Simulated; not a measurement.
Results of a calculation; reference values are marked as such.
The francium ion Fr4+, configuration [Xe] 4f14 5d10 6s1 6p3 6d1 (not the ground configuration). Code: a radial shooting solver on a logarithmic mesh with Libxc functionals. Model: scalar-relativistic Kohn-Sham, exchange-only B88, spin-polarised, spherical densities, point nucleus; open shells are filled with parallel spins first (spin-orbit coupling, left out, can overturn this in heavy ions).

Normalised radial functions P(r) = r R(r), r in bohr:

r,5d up,5d down
0.001057,0.0000,0.0000
0.00123,0.0000,0.0000
0.001432,0.0000,0.0000
0.001667,0.0001,0.0001
0.001941,0.0001,0.0001
0.002259,0.0002,0.0002
0.00263,0.0002,0.0002
0.003062,0.0003,0.0003
0.003565,0.0005,0.0005
0.00415,0.0008,0.0008
0.004831,0.0012,0.0012
0.005624,0.0017,0.0017
0.006548,0.0026,0.0026
0.007623,0.0038,0.0039
0.008874,0.0057,0.0057
0.01033,0.0083,0.0084
0.01203,0.0122,0.0124
0.014,0.0178,0.0181
0.0163,0.0258,0.0261
0.01898,0.0370,0.0374
0.02209,0.0524,0.0530
0.02572,0.0732,0.0742
0.02994,0.1008,0.1020
0.03485,0.1360,0.1377
0.04057,0.1796,0.1818
0.04723,0.2308,0.2337
0.05499,0.2873,0.2908
0.06402,0.3438,0.3481
0.07452,0.3920,0.3969
0.08676,0.4200,0.4252
0.101,0.4134,0.4185
0.1176,0.3582,0.3626
0.1369,0.2449,0.2478
0.1594,0.0745,0.0753
0.1855,-0.1365,-0.1384
0.216,-0.3536,-0.3581
0.2514,-0.5285,-0.5351
0.2927,-0.6093,-0.6167
0.3407,-0.5565,-0.5630
0.3967,-0.3590,-0.3628
0.4618,-0.0416,-0.0411
0.5376,0.3382,0.3436
0.6259,0.7043,0.7140
0.7286,0.9831,0.9957
0.8482,1.1242,1.1374
0.9875,1.1159,1.1260
1.15,0.9844,0.9871
1.338,0.7798,0.7718
1.558,0.5557,0.5383
1.814,0.3542,0.3332
2.111,0.1994,0.1816
2.458,0.0975,0.0861
2.862,0.0406,0.0349
3.331,0.0140,0.0118
3.878,0.0039,0.0033
4.515,0.0009,0.0007
5.256,0.0001,0.0001
6.119,0.0000,0.0000
7.123,0.0000,0.0000
8.293,0.0000,0.0000

5d up: eigenvalue -100.60 eV, 2 radial nodes at r = 0.169, 0.470 bohr, <r> = 1.03 bohr, 90 % of the charge inside 1.51 bohr. 5d down: eigenvalue -99.371 eV, 2 radial nodes at r = 0.169, 0.470 bohr, <r> = 1.01 bohr, 90 % of the charge inside 1.48 bohr.

The run behind this took 0.35 s of wall time on one thread (processor not recorded).
